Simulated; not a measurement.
Computed with an electronic-structure code on PBE0-D4/def2-TZVP structures; ΔE is electronic, products minus reactants. CCSD(T)/CBS is the MP2 limit (def2-TZVPP, def2-QZVPP) plus CCSD(T) − MP2 in def2-TZVPP, frozen cores. This one scheme is used for every species. DFT in def2-TZVPP. B3LYP here is the variant with VWN-RPA as its local correlation; programs differ in this. Each species was taken in one conformer, which may not be the lowest.

`CCCC(=O)CCC` + CH₄ → `CCCC(=O)CC` + `CC`  (formal exchange of groups at a C–C bond)

```csv
level,ΔE (kJ/mol),difference from CCSD(T)/CBS
LDA (SPW92),11.1,-0.8
PBE-D4,10.7,-1.2
r2SCAN-D4,11.8,-0.1
B97M-V,11.6,-0.3
B3LYP-D4,10.7,-1.2
r2SCANh-D4,11.4,-0.5
CAM-B3LYP-D4,10.5,-1.4
ωB97M-V,10.9,-1.0
BLYP,6.6,-5.3
r2SCAN0,9.6,-2.3
BHLYP,7.0,-4.9
LC-ωPBE,7.6,-4.3
MP2/def2-SVP,11.5,-0.4
CCSD/def2-SVP,9.2,-2.7
CCSD(T)/def2-TZVPP,11.8,-0.1
MP2/def2-QZVPP,13.4,1.5
CCSD(T)/CBS,11.9,0
```

Largest T1 diagnostic among the species: 0.012.

Leaving LDA and LC-ωPBE aside and taking each functional with its dispersion term where it has one, the values, not all of them listed here, spread over 2.5 kJ/mol, from B2PLYP to r2SCAN-D4. LDA lies +3.1 kJ/mol from PBE without D4. In def2-TZVPP, CCSD(T) changes the Hartree–Fock value by +6.1 kJ/mol (the triples alone add +1.3 kJ/mol) and MP2 changes it by +7.6 kJ/mol. The D4 term adds +3.8 kJ/mol with B3LYP and +2.5 kJ/mol with PBE0; it sums over pairs of atoms, weighted by their polarisabilities, and B3LYP, whose exchange is more repulsive, gets the larger term.

CCSD(T)/CBS has its own doubt, a few kJ/mol and more with outer-core shells, so smaller differences from it don't rank the levels.

Wall-clock times of runs on species here (5 to 22 atoms): PBE-D4/def2-TZVPP single point (4 runs), 0.3 to 3 s each on 2 threads, plus one NVIDIA H100 GPU for 2 of the runs; CCSD(T)/def2-QZVPP single point (2 runs), 4.8 s to 4.8 min each on 2 threads. The processor was AMD EPYC 7R13 (where recorded). Some hosts and some GPUs were shared, so the times are rough. The program was a development build.
